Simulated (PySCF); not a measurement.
Adding and removing an electron: InAt

RHF-MP2; PySCF, scalar-relativistic core potentials, basis sets In def2-SVP with ECP28, At def2-SVP with ECP60. Neutral (RHF): singlet (closed shell), Re = 2.878 Å, ωe = 157 cm⁻¹, De = 3.26 eV.

InAt⁺ (UHF): doublet (π ↑), Re = 3.475 Å, ωe = 65.9 cm⁻¹. The energies at the minima are -450.81755 hartree for InAt and -450.51497 for InAt⁺.

(1) Work out the adiabatic ionisation energy, without and with harmonic zero-point energies (1 hartree = 27.2114 eV, 1 eV = 8065.5 cm⁻¹), and the change of the bond length.

Correlated steps freeze 8 core orbitals. Correlated levels converge slowly with the basis: in double zeta they bind strong bonds too weakly, by up to about 1 eV, and carry superposition errors of some tenths. Spin–orbit coupling is left out, which matters for elements this heavy, above all for dissociation energies. Where the molecule has an RHF reference, its open-shell atoms are computed with UHF. States were picked by a PBE0 search and need not be the measured ground states.

Neutral and ion stand on different kinds of reference determinant, which adds to the error of the difference.

Answers

(1) At MP2: 0.30258 hartree = 8.234 eV between the minima; the zero-point term (65.9 − 157.0)/2 cm⁻¹ = -0.006 eV makes it 8.228 eV. Re changes by +59.7 pm against the neutral. The electron leaves a π orbital, and the ion is left as a loose complex of an ion and an atom.
